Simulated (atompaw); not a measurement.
# Logarithmic derivatives: astatine, PAW (atompaw)

| Quantity | Value |
| --- | --- |
| Element | At |
| Generator | atompaw 4.2.0.5 |
| Type | PAW |
| Functional | PBEsol |
| Relativity | scalar-relativistic |
| Frozen core | [Xe] 4f14 |
| Valence charge | 17 |
| Reference configuration | 5d10 6s2 6p4 (charge +1) |
| Partial waves | 6s (bound): rc 1.70 bohr; 6s channel at -0.15 Ry: rc 2.45 bohr; 6p (bound): rc 2.45 bohr; 6p channel at -0.45 Ry: rc 2.45 bohr; 5d (bound): rc 1.50 bohr; 5d channel at -1.95 Ry: rc 1.50 bohr |
| Local potential | bessel scheme, radius 2.15 bohr |
| Core correction | smooth core density matched at 2.00 bohr |
| Augmentation charge | sinc compensation charge, radius 2.15 bohr; PAW radius 2.45 bohr; waves and projectors: custom rrkj gramschmidtortho |

The phase is arctan(r·u′/u) with u = r·R(r), unwrapped; energies in Ry, scanned from -6 to 5 Ry. A pole is an energy at which the radial function vanishes at the test radius. The pseudo phase is shifted by a multiple of π to meet the all-electron one at the reference energy, and phase errors are pseudo minus all-electron; the curves can meet again beyond the range given. Levels narrower than the energy grid can be missing from the lists of poles.

```json
{"channel": "s", "radius (bohr)": "2.45", "reference energy (Ry)": "-2.05", "poles, all-electron": "-0.93", "poles, pseudo": "-0.93, 4.93", "unbroken range about the reference energy with phases within 0.05 rad": "below 2.8", "phase error 1 Ry above the reference energy (rad)": "+0.000"}
{"channel": "p", "radius (bohr)": "2.45", "reference energy (Ry)": "-1.07", "poles, all-electron": "1.08", "poles, pseudo": "1.08", "unbroken range about the reference energy with phases within 0.05 rad": "below 3.8", "phase error 1 Ry above the reference energy (rad)": "-0.000"}
{"channel": "d", "radius (bohr)": "2.45", "reference energy (Ry)": "-3.57", "poles, all-electron": "-3.48, 4.16", "poles, pseudo": "-3.48, 4.27", "unbroken range about the reference energy with phases within 0.05 rad": "the whole range", "phase error 1 Ry above the reference energy (rad)": "+0.000"}
```

Phases in the p channel:

```
E (Ry)  all-electron  pseudo
 -6.00         1.373   1.372
 -5.76         1.366   1.366
 -5.52         1.360   1.359
 -5.28         1.352   1.352
 -5.04         1.344   1.343
 -4.80         1.335   1.334
 -4.56         1.325   1.324
 -4.32         1.313   1.312
 -4.08         1.299   1.299
 -3.84         1.284   1.283
 -3.60         1.265   1.264
 -3.36         1.242   1.242
 -3.12         1.215   1.214
 -2.88         1.179   1.179
 -2.64         1.133   1.133
 -2.40         1.071   1.071
 -2.16         0.980   0.980
 -1.92         0.841   0.841
 -1.68         0.610   0.610
 -1.44         0.220   0.220
 -1.20        -0.316  -0.316
 -0.96        -0.774  -0.774
 -0.72        -1.056  -1.056
 -0.48        -1.223  -1.223
 -0.24        -1.329  -1.329
  0.00        -1.402  -1.402
  0.24        -1.456  -1.456
  0.48        -1.497  -1.497
  0.72        -1.530  -1.530
  0.96        -1.558  -1.558
  1.20        -1.583  -1.583
  1.44        -1.604  -1.605
  1.68        -1.624  -1.626
  1.92        -1.643  -1.645
  2.16        -1.662  -1.665
  2.40        -1.681  -1.685
  2.64        -1.700  -1.706
  2.88        -1.720  -1.730
  3.12        -1.742  -1.756
  3.36        -1.767  -1.788
  3.60        -1.795  -1.827
  3.84        -1.828  -1.879
  4.08        -1.868  -1.954
  4.32        -1.919  -2.072
  4.56        -1.987  -2.286
  4.80        -2.081  -2.728
```

Timing: the atompaw run behind this needed 15 s of wall time on one thread (processor not recorded).
